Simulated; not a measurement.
Q: Pa67+, configuration [Ar] 3d6. All-electron calculation, scalar-relativistic Kohn-Sham, LDA (Slater exchange, VWN5 correlation), spin-polarised, spherical densities, finite nucleus; open shells are filled with parallel spins first (spin-orbit coupling, left out, can overturn this in heavy ions); Fermi nuclear charge, rms radius 5.6995 fm. Program: a radial shooting solver on a logarithmic mesh with Libxc functionals. Some entries of the table are withheld. Estimate them.

| orbital | occ. | eigenvalue (hartree) | <1/r> (bohr^-1) | <r^2> (bohr^2) |
|---|---|---|---|---|
| 1s up | 1 | -4324.925 | 120.1 | 0.0002704 |
| 1s down | 1 | -4324.895 | 120.1 | 0.0002703 |
| 2s up | 1 | -947.5920 | 28.43 | 0.004011 |
| 2s down | 1 | -946.7282 | 28.45 | 0.004006 |
| 2p up | 3 | -820.4648 | 23.91 | 0.003550 |
| 2p down | 3 | -819.7160 | 23.93 | 0.003544 |
| 3s up | 1 | -354.4021 | 10.92 | 0.02408 |
| 3s down | 1 | -353.3695 | 10.90 | 0.02413 |
| 3p up | 3 | -318.2503 | 9.649 | (1) |
| 3p down | 3 | -317.2463 | 9.630 | (2) |
| 3d up | 5 | (3) | 8.968 | 0.02021 |
| 3d down | 1 | (4) | 8.956 | 0.02028 |
| 4s up | 0 | -181.2126 | 5.546 | 0.08784 |
| 4s down | 0 | -180.8341 | 5.535 | 0.08812 |
| 4p up | 0 | -167.0930 | 5.053 | 0.09428 |
| 4p down | 0 | -166.7344 | 5.043 | 0.09462 |

A: 
(1) 3p up <r^2> (bohr^2): 0.02509
(2) 3p down <r^2> (bohr^2): 0.02516
(3) 3d up eigenvalue (hartree): -289.7150
(4) 3d down eigenvalue (hartree): -288.4826

Run time: the calculation behind this took 0.13 s on one thread (processor not recorded).
